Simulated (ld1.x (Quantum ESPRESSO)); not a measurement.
LDA (PZ) TM dataset for Hf, fully relativistic all-electron reference.

The input file (ld1.x (Quantum ESPRESSO) 7.5):

```
&input
   title='Hf', zed=72., rel=2, dft='PZ', iswitch=3,
   config='[Xe] 4f14 5d2 6s1.5 6p0', rel_dist='average',
   nld=5, rlderiv=3.20, eminld=-7.0, emaxld=5.0, deld=0.02
 /
 &inputp
   pseudotype=2, tm=.true., lloc=0,
   nlcc=.true., rcore=1.25,
   file_pseudopw='Hf.UPF', file_wfcaegen='ae.wfc', file_wfcncgen='nc.wfc', file_beta='beta', file_chi='chi'
 /
3
5P  2  1   6.00   0.00  1.65  1.65  0.0
5D  3  2   2.00   0.00  2.95  2.95  0.0
5S  1  0   2.00   0.00  1.35  1.35  0.0
 &test
   configts(1)='5s2 5p6 5d2 6s1.5 6p0'
 /
```

Command:

```bash
ld1.x < Hf.in > Hf.out
```

Output (shortened: banner, matrices, multipoles, cross overlaps and the repeated all-electron block are left out):

```
Program LD1 v.7.5
     --------------------------- All-electron run ----------------------------

     Hf
     dirac relativistic calculation

     atomic number is 72.00
     dft =PZ   lsd =0 sic =0 latt =0  beta=0.20 tr2=1.0E-14
     Exchange-correlation= PZ
                           (   1   1   0   0   0   0   0)
     mesh =1271 r(mesh) =  99.31870 a.u. xmin = -7.00 dx = 0.01250
     1 Ry =  13.60569312 eV, c = 137.03599908

     n l j   nl                  e(Ry)          e(Ha)          e(eV)
     Spin orbit split results
     1 0 0.5 1S 1( 2.00)     -4788.3297     -2394.1648    -65148.5444
     2 0 0.5 2S 1( 2.00)      -818.6601      -409.3300    -11138.4379
     2 1 0.5 2P 1( 2.00)      -782.1126      -391.0563    -10641.1845
     2 1 1.5 2P 1( 4.00)      -694.6031      -347.3015     -9450.5560
     3 0 0.5 3S 1( 2.00)      -186.6730       -93.3365     -2539.8150
     3 1 0.5 3P 1( 2.00)      -170.4432       -85.2216     -2318.9973
     3 1 1.5 3P 1( 4.00)      -151.6951       -75.8475     -2063.9164
     4 0 0.5 4S 1( 2.00)       -37.7535       -18.8768      -513.6631
     4 1 0.5 4P 1( 2.00)       -31.1074       -15.5537      -423.2381
     4 1 1.5 4P 1( 4.00)       -26.8001       -13.4001      -364.6345
     3 2 1.5 3D 1( 4.00)      -124.1417       -62.0708     -1689.0334
     3 2 2.5 3D 1( 6.00)      -120.0494       -60.0247     -1633.3559
     5 0 0.5 5S 1( 2.00)        -5.1712        -2.5856       -70.3571
     5 1 0.5 5P 1( 2.00)        -3.2843        -1.6421       -44.6846
     5 1 1.5 5P 1( 4.00)        -2.7078        -1.3539       -36.8420
     4 2 1.5 4D 1( 4.00)       -15.8603        -7.9301      -215.7900
     4 2 2.5 4D 1( 6.00)       -15.0715        -7.5357      -205.0579
     4 3 2.5 4F 1( 6.00)        -1.5654        -0.7827       -21.2978
     4 3 3.5 4F 1( 8.00)        -1.4369        -0.7185       -19.5501
     5 2 1.5 5D 1( 0.80)        -0.4657        -0.2328        -6.3361
     5 2 2.5 5D 1( 1.20)        -0.4301        -0.2150        -5.8512
     6 0 0.5 6S 1( 1.50)        -0.6003        -0.3002        -8.1675
     6 1 0.5 6P 1( 0.00)        -0.3149        -0.1574        -4.2839
     6 1 1.5 6P 1( 0.00)        -0.2749        -0.1375        -3.7403
     Averaged results
     1 0     1S 1( 2.00)     -4788.3297     -2394.1648    -65148.5444
     2 0     2S 1( 2.00)      -818.6601      -409.3300    -11138.4379
     2 1     2P 1( 6.00)      -723.7729      -361.8865     -9847.4322
     3 0     3S 1( 2.00)      -186.6730       -93.3365     -2539.8150
     3 1     3P 1( 6.00)      -157.9444       -78.9722     -2148.9434
     4 0     4S 1( 2.00)       -37.7535       -18.8768      -513.6631
     4 1     4P 1( 6.00)       -28.2359       -14.1180      -384.1690
     3 2     3D 1(10.00)      -121.6863       -60.8432     -1655.6269
     5 0     5S 1( 2.00)        -5.1712        -2.5856       -70.3571
     5 1     5P 1( 6.00)        -2.9000        -1.4500       -39.4562
     4 2     4D 1(10.00)       -15.3870        -7.6935      -209.3508
     4 3     4F 1(14.00)        -1.4920        -0.7460       -20.2992
     5 2     5D 1( 2.00)        -0.4443        -0.2222        -6.0452
     6 0     6S 1( 1.50)        -0.6003        -0.3002        -8.1675
     6 1     6P 1( 0.00)        -0.2882        -0.1441        -3.9215

     final scf error:  9.4E-15 reached in  32 iterations

     Etot =  -30177.041297 Ry,  -15088.520649 Ha, -410579.563250 eV

     Ekin =   33754.606721 Ry,   16877.303360 Ha,  459254.820530 eV
     Encl =  -75160.738043 Ry,  -37580.369022 Ha,-1022613.936713 eV
     Eh   =   11830.061993 Ry,    5915.030997 Ha,  160956.193104 eV
     Exc  =    -600.971968 Ry,    -300.485984 Ha,   -8176.640170 eV

     normalization and overlap integrals

     s(1S/1S) =  1.000000  <r> =   0.0190  <r2> =    0.0005  r(max) =   0.0120
     s(2S/2S) =  1.000000  <r> =   0.0798  <r2> =    0.0076  r(max) =   0.0679
     s(2P/2P) =  1.000000  <r> =   0.0661  <r2> =    0.0054  r(max) =   0.0516
     s(2P/2P) =  1.000000  <r> =   0.0739  <r2> =    0.0066  r(max) =   0.0577
     s(3S/3S) =  1.000000  <r> =   0.2084  <r2> =    0.0498  r(max) =   0.1917
     s(3P/3P) =  1.000000  <r> =   0.1982  <r2> =    0.0458  r(max) =   0.1801
     s(3P/3P) =  1.000000  <r> =   0.2126  <r2> =    0.0524  r(max) =   0.1941
     s(4S/4S) =  1.000000  <r> =   0.4684  <r2> =    0.2480  r(max) =   0.4375
     s(4P/4P) =  1.000000  <r> =   0.4747  <r2> =    0.2569  r(max) =   0.4375
     s(4P/4P) =  1.000000  <r> =   0.5079  <r2> =    0.2937  r(max) =   0.4657
     s(3D/3D) =  1.000000  <r> =   0.1864  <r2> =    0.0408  r(max) =   0.1531
     s(3D/3D) =  1.000000  <r> =   0.1908  <r2> =    0.0427  r(max) =   0.1570
     s(5S/5S) =  1.000000  <r> =   1.1354  <r2> =    1.4521  r(max) =   1.0109
     s(5P/5P) =  1.000000  <r> =   1.2663  <r2> =    1.8240  r(max) =   1.1033
     s(5P/5P) =  1.000000  <r> =   1.3781  <r2> =    2.1632  r(max) =   1.1893
     s(4D/4D) =  1.000000  <r> =   0.5287  <r2> =    0.3247  r(max) =   0.4657
     s(4D/4D) =  1.000000  <r> =   0.5403  <r2> =    0.3390  r(max) =   0.4775
     s(4F/4F) =  1.000000  <r> =   0.6706  <r2> =    0.5825  r(max) =   0.4486
     s(4F/4F) =  1.000000  <r> =   0.6835  <r2> =    0.6077  r(max) =   0.4542
     s(5D/5D) =  1.000000  <r> =   2.3106  <r2> =    6.5177  r(max) =   1.6667
     s(5D/5D) =  1.000000  <r> =   2.4100  <r2> =    7.1022  r(max) =   1.7089
     s(6S/6S) =  1.000000  <r> =   3.2921  <r2> =   12.2710  r(max) =   2.8175
     s(6P/6P) =  1.000000  <r> =   4.2317  <r2> =   20.4265  r(max) =   3.5727
     s(6P/6P) =  1.000000  <r> =   4.5782  <r2> =   23.8712  r(max) =   3.8994

     ------------------------ End of All-electron run ------------------------

     --------------------- Generating NC pseudopotential ---------------------

      Generating local pot.: lloc=0, matching radius rcloc =   1.3500

      Computing core charge for nlcc:

       r > 1.25 : true rho core
       r < 1.25 : rho core = a sin(br)/r    a=   6.06  b=   2.13

      Integrated core pseudo-charge :   6.30

     Fully relativistic calculation: |psi|^2

     Wfc 5P LC norm =  0.99970084 SC norm =  0.00029915 missing  0.00000001

     Wfc 5P LC norm =  0.99974570 SC norm =  0.00025425 missing  0.00000005

     Wfc 5D LC norm =  0.99990682 SC norm =  0.00009316 missing  0.00000002

     Wfc 5D LC norm =  0.99991441 SC norm =  0.00008320 missing  0.00000238

      Wfc   5P  rcut= 1.646  Using Troullier-Martins method

      Wfc   5P  rcut= 1.646  Using Troullier-Martins method

      Wfc   5D  rcut= 2.925  Using Troullier-Martins method

      Wfc   5D  rcut= 2.925  Using Troullier-Martins method

     ------------------- End of pseudopotential generation -------------------

     Computing logarithmic derivative in   3.21267
     Computing logarithmic derivative in   3.21267
     Computing the partial wave expansion
       no projector for channel:   0
     R is outside the sphere for l=    1 j= 0.50
     R is outside the sphere for l=    1 j= 1.50
     R is outside the sphere for l=    2 j= 1.50
     R is outside the sphere for l=    2 j= 2.50

     ---------------------- Testing the pseudopotential ----------------------

     Hf
     dirac relativistic calculation

     atomic number is 72.00   valence charge is 12.00
     dft =PZ   lsd =0 sic =0 latt =0  beta=0.20 tr2=1.0E-14
     mesh =1271 r(mesh) =  99.31870 xmin = -7.00 dx = 0.01250

     n l  j  nl             e AE (Ry)       e PS (Ry)    De AE-PS (Ry)
     1 0 0.5 5S   1( 2.00)       -5.17115       -5.17118        0.00003
     2 1 0.5 5P   1( 2.00)       -3.28426       -3.28426        0.00000
     2 1 1.5 5P   1( 4.00)       -2.70784       -2.70786        0.00002
     3 2 1.5 5D   1( 0.80)       -0.46569       -0.46569       -0.00000
     3 2 2.5 5D   1( 1.20)       -0.43006       -0.43006        0.00000
     2 0 0.5 6S   1( 1.50)       -0.60030       -0.61317        0.01287  !
     3 1 0.5 6P   1( 0.00)       -0.31486       -0.34016        0.02530  !
     3 1 1.5 6P   1( 0.00)       -0.27490       -0.27645        0.00155

     eps = 1.5E-16  iter = 12

     Etot =  -30177.041297 Ry,  -15088.520649 Ha, -410579.563250 eV
     Etotps =  -105.826800 Ry,     -52.913400 Ha,   -1439.846959 eV

     Ekin =      29.178926 Ry,      14.589463 Ha,     396.999514 eV
     Encl =    -188.215097 Ry,     -94.107548 Ha,   -2560.796850 eV
     Ehrt =      72.254626 Ry,      36.127313 Ha,     983.074263 eV
     Ecxc =     -20.737805 Ry,     -10.368903 Ha,    -282.152217 eV
     (Ecc =      -6.142114 Ry,      -3.071057 Ha,     -83.567719 eV)
     Epseu=       1.692551 Ry,       0.846276 Ha,      23.028331 eV

     ---------------------- End of pseudopotential test ----------------------
```

ld1.x takes every shell without a wave as core, so the model core holds the 6s electrons as well and exchange and correlation see them twice. This cancels in the reference configuration, but the file is broken for other ones, and its errors say nothing about a proper core correction.

Generation and configuration tests took about 2.1 s on one core of a shared server CPU.

Transferability test of the new file with ld1.x, input:

```
&input
   title='Hf', zed=72., rel=2, dft='PZ', iswitch=2,
   config='[Xe] 4f14 5d2 6s1.5 6p0', rel_dist='average'
 /
 &test
   file_pseudo='Hf.UPF', nconf=8,
   configts(1)='5s2 5p6 5d2 6s1.5 6p0',
   configts(2)='5s2 5p6 5d2 6s2 6p0',
   configts(3)='5s2 5p6 5d2 6s1 6p0',
   configts(4)='5s2 5p6 5d2 6s0 6p0',
   configts(5)='5s2 5p6 5d3 6s1 6p0',
   configts(6)='5s2 5p6 5d2 6s1 6p1',
   configts(7)='5s2 5p6 5d1 6s0 6p0',
   configts(8)='5s2 5p6 5d2.5 6s1.5 6p0'
 /
```

```bash
ld1.x < Hf.test.in > Hf.test.out
```

Pseudopotential blocks of its output, shortened (energy terms left out):

```
     ---------------------- Testing the pseudopotential ----------------------

     n l  j  nl             e AE (Ry)       e PS (Ry)    De AE-PS (Ry)
     1 0 0.5 5S   1( 2.00)       -5.17115       -5.17118        0.00003
     2 1 0.5 5P   1( 2.00)       -3.28426       -3.28426        0.00000
     2 1 1.5 5P   1( 4.00)       -2.70784       -2.70786        0.00002
     3 2 1.5 5D   1( 0.80)       -0.46569       -0.46569       -0.00000
     3 2 2.5 5D   1( 1.20)       -0.43006       -0.43006        0.00000
     2 0 0.5 6S   1( 1.50)       -0.60030       -0.61317        0.01287  !
     3 1 0.5 6P   1( 0.00)       -0.31486       -0.34016        0.02530  !
     3 1 1.5 6P   1( 0.00)       -0.27490       -0.27645        0.00155

     eps = 1.5E-16  iter = 12

     Etot =  -30177.041297 Ry,  -15088.520649 Ha, -410579.563251 eV
     Etotps =  -105.826800 Ry,     -52.913400 Ha,   -1439.846959 eV

     ---------------------- End of pseudopotential test ----------------------

          ---------------------- Testing the pseudopotential ----------------------

     n l  j  nl             e AE (Ry)       e PS (Ry)    De AE-PS (Ry)
     1 0 0.5 5S   1( 2.00)       -4.92547       -4.91681       -0.00865  !
     2 1 0.5 5P   1( 2.00)       -3.03837       -3.03011       -0.00825  !
     2 1 1.5 5P   1( 4.00)       -2.46189       -2.45405       -0.00784  !
     3 2 1.5 5D   1( 0.80)       -0.23191       -0.22473       -0.00718  !
     3 2 2.5 5D   1( 1.20)       -0.19846       -0.19128       -0.00719  !
     2 0 0.5 6S   1( 2.00)       -0.38729       -0.39116        0.00386
     3 1 0.5 6P   1( 0.00)       -0.13016       -0.14096        0.01080  !
     3 1 1.5 6P   1( 0.00)       -0.10006       -0.09385       -0.00622  !

     eps = 4.1E-15  iter = 16

     Etot =  -30177.287522 Ry,  -15088.643761 Ha, -410582.913304 eV
     Etotps =  -106.077116 Ry,     -53.038558 Ha,   -1443.252689 eV
     dEtot_ae =      -0.246224 Ry
     dEtot_ps =      -0.250317 Ry,   Delta E=       0.004092 Ry

     ---------------------- End of pseudopotential test ----------------------

          ---------------------- Testing the pseudopotential ----------------------

     n l  j  nl             e AE (Ry)       e PS (Ry)    De AE-PS (Ry)
     1 0 0.5 5S   1( 2.00)       -5.44170       -5.45211        0.01040  !
     2 1 0.5 5P   1( 2.00)       -3.55467       -3.56446        0.00980  !
     2 1 1.5 5P   1( 4.00)       -2.97794       -2.98723        0.00930  !
     3 2 1.5 5D   1( 0.80)       -0.72000       -0.72862        0.00862  !
     3 2 2.5 5D   1( 1.20)       -0.68211       -0.69079        0.00867  !
     2 0 0.5 6S   1( 1.00)       -0.82745       -0.85181        0.02435  !
     3 1 0.5 6P   1( 0.00)       -0.51510       -0.55899        0.04389  !
     3 1 1.5 6P   1( 0.00)       -0.46568       -0.47862        0.01294  !

     eps = 3.9E-15  iter = 10

     Etot =  -30176.684850 Ry,  -15088.342425 Ha, -410574.713534 eV
     Etotps =  -105.461180 Ry,     -52.730590 Ha,   -1434.872445 eV
     dEtot_ae =       0.356448 Ry
     dEtot_ps =       0.365620 Ry,   Delta E=      -0.009172 Ry

     ---------------------- End of pseudopotential test ----------------------

          ---------------------- Testing the pseudopotential ----------------------

     n l  j  nl             e AE (Ry)       e PS (Ry)    De AE-PS (Ry)
     1 0 0.5 5S   1( 2.00)       -6.04286       -6.07916        0.03629  !
     2 1 0.5 5P   1( 2.00)       -4.15443       -4.18851        0.03408  !
     2 1 1.5 5P   1( 4.00)       -3.57591       -3.60809        0.03218  !
     3 2 1.5 5D   1( 0.80)       -1.27609       -1.30764        0.03155  !
     3 2 2.5 5D   1( 1.20)       -1.23329       -1.26525        0.03197  !
     2 0 0.5 6S   1( 0.00)       -1.30774       -1.36811        0.06037  !
     3 1 0.5 6P   1( 0.00)       -0.94091       -1.04332        0.10242  !
     3 1 1.5 6P   1( 0.00)       -0.87187       -0.92581        0.05394  !

     eps = 7.0E-15  iter = 21

     Etot =  -30175.619003 Ry,  -15087.809502 Ha, -410560.211954 eV
     Etotps =  -104.355091 Ry,     -52.177546 Ha,   -1419.823345 eV
     dEtot_ae =       1.422294 Ry
     dEtot_ps =       1.471708 Ry,   Delta E=      -0.049414 Ry

     ---------------------- End of pseudopotential test ----------------------

          ---------------------- Testing the pseudopotential ----------------------

     n l  j  nl             e AE (Ry)       e PS (Ry)    De AE-PS (Ry)
     1 0 0.5 5S   1( 2.00)       -4.82309       -4.82092       -0.00216
     2 1 0.5 5P   1( 2.00)       -2.94040       -2.93807       -0.00233
     2 1 1.5 5P   1( 4.00)       -2.36812       -2.36551       -0.00261
     3 2 1.5 5D   1( 1.20)       -0.17728       -0.17426       -0.00302
     3 2 2.5 5D   1( 1.80)       -0.14759       -0.14439       -0.00320
     2 0 0.5 6S   1( 1.00)       -0.36142       -0.36803        0.00661  !
     3 1 0.5 6P   1( 0.00)       -0.11964       -0.12952        0.00988  !
     3 1 1.5 6P   1( 0.00)       -0.09328       -0.08889       -0.00439

     eps = 1.6E-15  iter = 20

     Etot =  -30177.097881 Ry,  -15088.548940 Ha, -410580.333106 eV
     Etotps =  -105.877199 Ry,     -52.938599 Ha,   -1440.532675 eV
     dEtot_ae =      -0.056583 Ry
     dEtot_ps =      -0.050399 Ry,   Delta E=      -0.006184 Ry

     ---------------------- End of pseudopotential test ----------------------

          ---------------------- Testing the pseudopotential ----------------------

     n l  j  nl             e AE (Ry)       e PS (Ry)    De AE-PS (Ry)
     1 0 0.5 5S   1( 2.00)       -5.03316       -5.01987       -0.01328  !
     2 1 0.5 5P   1( 2.00)       -3.14572       -3.13302       -0.01270  !
     2 1 1.5 5P   1( 4.00)       -2.56870       -2.55658       -0.01213  !
     3 2 1.5 5D   1( 0.80)       -0.32147       -0.31175       -0.00972  !
     3 2 2.5 5D   1( 1.20)       -0.28582       -0.27618       -0.00963  !
     2 0 0.5 6S   1( 1.00)       -0.45474       -0.45826        0.00352
     3 1 0.5 6P   1( 0.33)       -0.18308       -0.19496        0.01188  !
     3 1 1.5 6P   1( 0.67)       -0.14918       -0.13992       -0.00927  !

     eps = 8.3E-15  iter = 21

     Etot =  -30177.002149 Ry,  -15088.501075 Ha, -410579.030615 eV
     Etotps =  -105.786510 Ry,     -52.893255 Ha,   -1439.298791 eV
     dEtot_ae =       0.039148 Ry
     dEtot_ps =       0.040290 Ry,   Delta E=      -0.001142 Ry

     ---------------------- End of pseudopotential test ----------------------

          ---------------------- Testing the pseudopotential ----------------------

     n l  j  nl             e AE (Ry)       e PS (Ry)    De AE-PS (Ry)
     1 0 0.5 5S   1( 2.00)       -6.93760       -6.98439        0.04679  !
     2 1 0.5 5P   1( 2.00)       -5.03646       -5.08036        0.04389  !
     2 1 1.5 5P   1( 4.00)       -4.44579       -4.48740        0.04161  !
     3 2 1.5 5D   1( 0.40)       -2.04536       -2.08663        0.04127  !
     3 2 2.5 5D   1( 0.60)       -1.99354       -2.03587        0.04233  !
     2 0 0.5 6S   1( 0.00)       -1.91868       -2.01215        0.09347  !
     3 1 0.5 6P   1( 0.00)       -1.48227       -1.66727        0.18500  !
     3 1 1.5 6P   1( 0.00)       -1.38745       -1.47877        0.09133  !

     eps = 8.4E-15  iter = 12

     Etot =  -30173.995164 Ry,  -15086.997582 Ha, -410538.118495 eV
     Etotps =  -102.694174 Ry,     -51.347087 Ha,   -1397.225422 eV
     dEtot_ae =       3.046133 Ry
     dEtot_ps =       3.132625 Ry,   Delta E=      -0.086492 Ry

     ---------------------- End of pseudopotential test ----------------------

          ---------------------- Testing the pseudopotential ----------------------

     n l  j  nl             e AE (Ry)       e PS (Ry)    De AE-PS (Ry)
     1 0 0.5 5S   1( 2.00)       -4.86987       -4.86480       -0.00507  !
     2 1 0.5 5P   1( 2.00)       -2.98515       -2.98017       -0.00497
     2 1 1.5 5P   1( 4.00)       -2.41091       -2.40599       -0.00492
     3 2 1.5 5D   1( 1.00)       -0.20155       -0.19668       -0.00487
     3 2 2.5 5D   1( 1.50)       -0.17007       -0.16509       -0.00497
     2 0 0.5 6S   1( 1.50)       -0.37274       -0.37804        0.00530  !
     3 1 0.5 6P   1( 0.00)       -0.12378       -0.13404        0.01026  !
     3 1 1.5 6P   1( 0.00)       -0.09568       -0.09048       -0.00520  !

     eps = 6.0E-15  iter = 17

     Etot =  -30177.195999 Ry,  -15088.598000 Ha, -410581.668081 eV
     Etotps =  -105.980298 Ry,     -52.990149 Ha,   -1441.935416 eV
     dEtot_ae =      -0.154702 Ry
     dEtot_ps =      -0.153499 Ry,   Delta E=      -0.001203 Ry

     ---------------------- End of pseudopotential test ----------------------
```
